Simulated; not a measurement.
Basis sets compared for AlMe2(OAc) (C4H9AlO2). Charge 0, multiplicity 1. Geometry PBE-D4/def2-SVP. The program on 4 threads of Arm Neoverse V2 on a shared host; times are rough, and most runs start from earlier orbitals.

```xyz
16

Al    0.6832    0.1101   -0.4909
C     1.6493   -1.5279   -0.9650
H     1.1982   -2.4329   -0.5076
H     2.7101   -1.4860   -0.6372
H     1.6635   -1.6865   -2.0647
C     1.1585    1.9316   -1.0350
H     0.4062    2.6793   -0.7083
H     1.2557    2.0195   -2.1382
H     2.1362    2.2388   -0.6050
O    -0.0097    0.0501    1.3384
C    -1.1762   -0.1379    0.8316
C    -2.3827   -0.3398    1.6956
O    -1.2533   -0.1732   -0.4512
H    -2.2632    0.1931    2.6559
H    -2.4798   -1.4232    1.9155
H    -3.2961   -0.0149    1.1662
```

B3LYP takes the VWN-RPA correlation.

Binding counts from free atoms (Al doublet, C triplet, H doublet, O triplet) in the same basis, without a counterpoise term.

| level | functions | energy (Eh) | HOMO (eV) | LUMO (eV) | binding per atom (eV) | wall time |
| --- | --- | --- | --- | --- | --- | --- |
| PBE-D4/def2-SVP | 147 | -550.0318 | -6.22 | -1.50 | 4.37 | 1.3 s |
| PBE-D4/def2-TZVP (with forces) | 277 | -550.4708 | -6.28 | -1.62 | 4.33 | 3.2 s |
| B3LYP-D4/6-31G | 85 | -550.7462 | -7.37 | -0.84 | 4.06 | 1.3 s |
| B3LYP-D4/def2-TZVP | 277 | -551.0211 | -7.33 | -0.84 | 4.22 | 4.1 s |
| PBE0-D4/def2-SVP | 147 | -550.0788 | -7.53 | -0.49 | 4.28 | 1.8 s |
| PBE0-D4/def2-TZVP | 277 | -550.5120 | -7.54 | -0.54 | 4.24 | 4.3 s |

Q: Estimate the rows for PBE-D4/def2-TZVPD, B3LYP-D4/def2-TZVPD, PBE0-D4/def2-TZVPD.

A: 
```json
{"level": "PBE-D4/def2-TZVPD", "functions": "352", "energy (Eh)": "-550.4728", "HOMO (eV)": "-6.31", "LUMO (eV)": "-1.67", "binding per atom (eV)": "4.32", "wall time": "4.4 s"}
{"level": "B3LYP-D4/def2-TZVPD", "functions": "352", "energy (Eh)": "-551.0228", "HOMO (eV)": "-7.34", "LUMO (eV)": "-0.89", "binding per atom (eV)": "4.22", "wall time": "7.5 s"}
{"level": "PBE0-D4/def2-TZVPD", "functions": "352", "energy (Eh)": "-550.5135", "HOMO (eV)": "-7.56", "LUMO (eV)": "-0.59", "binding per atom (eV)": "4.24", "wall time": "7 s"}
```
